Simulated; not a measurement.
Reaction (redistribution): `O=[C]([SiH3])[SnH3]` + `B[SiH](C)Cl` → `B[SiH](Cl)[SnH3]` + `CC(=O)[SiH3]`

Calculated with an electronic-structure code (gas phase, PBE0-D4/def2-TZVP geometries, no zero-point term in ΔE). CBS: MP2 limit from def2 TZ/QZ plus the TZ coupled-cluster correction, frozen cores. Functionals use def2-TZVPP. def2 core potentials past Kr. For Sn outer-core shells are correlated without core-valence functions, which leaves a few kJ/mol of doubt a bond.

`O=[C]([SiH3])[SnH3]`:

```xyz
10

O    -1.603   -0.227   -1.334
C    -0.658   -0.202   -0.594
Si    0.526   -1.705   -0.332
Sn   -0.259    1.701    0.537
H     0.142   -2.879   -1.154
H     0.485   -2.021    1.120
H     1.892   -1.226   -0.675
H    -1.643    2.066    1.465
H     1.100    1.548    1.565
H     0.019    2.945   -0.597
```

`B[SiH](C)Cl`:

```xyz
10

B    -0.816   -1.581   -0.542
Si   -0.313    0.021    0.544
C     1.150    1.031   -0.007
Cl   -2.069    1.075    0.131
H    -1.462   -2.470   -0.074
H    -0.586   -1.606   -1.716
H    -0.269   -0.173    2.017
H     1.098    1.236   -1.078
H     1.192    1.981    0.530
H     2.078    0.486    0.194
```

`B[SiH](Cl)[SnH3]`:

Cartesian coordinates in Å:
```
B 0.024 -0.660 -1.244
Si -0.425 -1.479 0.382
Cl 0.881 -2.357 1.682
Sn 0.193 1.305 0.265
H -0.908 -0.247 -1.877
H 1.134 -0.712 -1.680
H -1.735 -1.409 1.074
H 0.893 2.267 -0.950
H 1.239 1.289 1.617
H -1.296 2.003 0.731
```

`CC(=O)[SiH3]`:

Cartesian coordinates in Å:
```
C 0.460 1.161 -0.831
C 0.295 0.440 0.476
O 0.690 0.901 1.521
Si -0.569 -1.292 0.552
H -0.522 1.321 -1.289
H 0.967 2.115 -0.684
H 1.026 0.535 -1.528
H 0.412 -2.256 1.109
H -1.022 -1.756 -0.787
H -1.736 -1.169 1.460
```

| level | ΔE (kJ/mol) |
| --- | --- |
| PBE | -62.8 |
| PBE0 | -56.0 |
| CCSD/def2-TZVPP | -31.8 |
| HF/CBS(def2) | 11.8 |

Problem. What does CCSD(T)/CBS give? (Best estimate.)

Solution. Computed: -43.6 kJ/mol. The listed levels differ from it by -19.2, -12.4, 11.8, 55.4 kJ/mol.

Largest T1 diagnostic among the species: 0.016.

In def2-TZVPP, CCSD(T) changes the Hartree–Fock value by −51.5 kJ/mol (the triples alone add −8.4 kJ/mol) and MP2 changes it by −60.6 kJ/mol. From PBE to PBE0 (25 % exact exchange), in def2-TZVPP and without D4, ΔE moves by +6.8 kJ/mol.

CCSD(T)/CBS has its own doubt, a few kJ/mol and more with outer-core shells, so smaller differences from it don't rank the levels.

Wall times of runs on species here (10 atoms): PBE0-D4/def2-TZVPP single point (4 runs), 1.7 to 4.1 s each; PBE0-D4/def2-TZVP relaxation (4 runs), 14 s to 3 min each; CCSD(T)/def2-TZVPP single point (4 runs), 30 s to 2.1 min each; PBE0-D4/def2-TZVP vibrational analysis (3 runs), 74 s to 2.7 min each. They ran on 2 to 4 threads of various Arm Neoverse and Intel Xeon processors. The hosts were shared, and the program was a development build.
